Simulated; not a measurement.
Pa, 91 electrons, occupied as [Rn] 5f2 6d1 7s2. Calculated with a radial shooting solver on a logarithmic mesh with Libxc functionals: scalar-relativistic Kohn-Sham, SCAN, spin-polarised, spherical densities, finite nucleus; open shells are filled with parallel spins first (spin-orbit coupling, left out, can overturn this in heavy ions); meta-GGA in the generalised Kohn-Sham scheme; Fermi nuclear charge, rms radius 5.6995 fm.

Normalised radial functions P(r) = r R(r), r in bohr:

```
   r/bohr * 6s down, o 6p down, + 7s up (the largest magnitude, 0.953, reaches the edge; | marks zero, & curves that meet)
 0.001997                             o+ *
 0.002772                             o+ *
 0.003817                             o+ *
 0.005257                             |&  *
 0.007298                             |& *
  0.01005                             |+&
  0.01384                             +* o
  0.01906                            &|   o
  0.02646                         *  +|   o
  0.03644                        *  + |   o
  0.05018                         *  +| o
  0.06965                           o |&
  0.09592                       o     | +    *
   0.1321                        o    | +   *
   0.1834                         *  +| o
   0.2525                  *      +   |       o
   0.3478                           *+|    o
   0.4828                     o       |    +       *
   0.6648                o            |   +      *
   0.9156                   *     +   |o
    1.271  *                  +       |                  o
     1.75      *                     +|                       o
     2.41                  *          |          +     o
    3.346                          *  |     o         +
    4.608                             * o          +
    6.346                             &      +
    8.809                             & +
    12.13                             &
```

6s down: eigenvalue -45.868 eV, 5 radial nodes at r = 0.0157, 0.0643, 0.165, 0.365, 0.798 bohr, <r> = 1.52 bohr, 90 % of the charge inside 2.16 bohr. 6p down: eigenvalue -22.369 eV, 4 radial nodes at r = 0.0604, 0.172, 0.397, 0.908 bohr, <r> = 1.86 bohr, 90 % of the charge inside 2.69 bohr. 7s up: eigenvalue -4.911 eV, 6 radial nodes at r = 0.0157, 0.0643, 0.165, 0.363, 0.776, 1.79 bohr, <r> = 3.94 bohr, 90 % of the charge inside 5.73 bohr.

Time and hardware: the calculation behind this needed 1.2 s of wall time on one thread (processor not recorded).
